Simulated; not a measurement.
Values are calculated unless marked as measured or tabulated.
All-electron atom: H in 1s1.

Level of theory: non-relativistic Kohn-Sham, PBEsol, spin-polarised, spherical densities, point nucleus; open shells are filled with parallel spins first (a radial shooting solver on a logarithmic mesh with Libxc functionals).

Energy parts (hartree):
part                    energy
total                 -0.48872
kinetic                0.48210
electron-nucleus      -0.98148
Hartree                0.30345
exchange-correlation  -0.29279

Orbitals (lengths in bohr, moments of r in powers of bohr; r(90%) holds 90 % of the orbital's charge):
orbital  occ.  eigenvalue (hartree)  r(90%)   <1/r>
1s up       1              -0.27163    2.80  0.9815

The highest occupied level is 1s up at -7.391 eV. The spin density at the nucleus is 0.3150 e/bohr^3 (1s 0.3150), a Fermi contact field of 16.5 T. For comparison, the ionisation energy in NIST's Atomic Spectra Database is 13.598 eV (theoretical). In exact Kohn-Sham theory the highest level is minus the ionisation energy, but local and semilocal functionals leave it too shallow, through self-interaction and a potential that decays too fast; potentials with the right tail come closer. The density falls to 0.001 e/bohr^3 at r = 2.92 bohr. Virial ratio -V/T = 2.01372. Spin moment in Bohr magnetons: 1.

Timing: the calculation behind this needed 0.04 s (wall time) on one thread (processor not recorded).
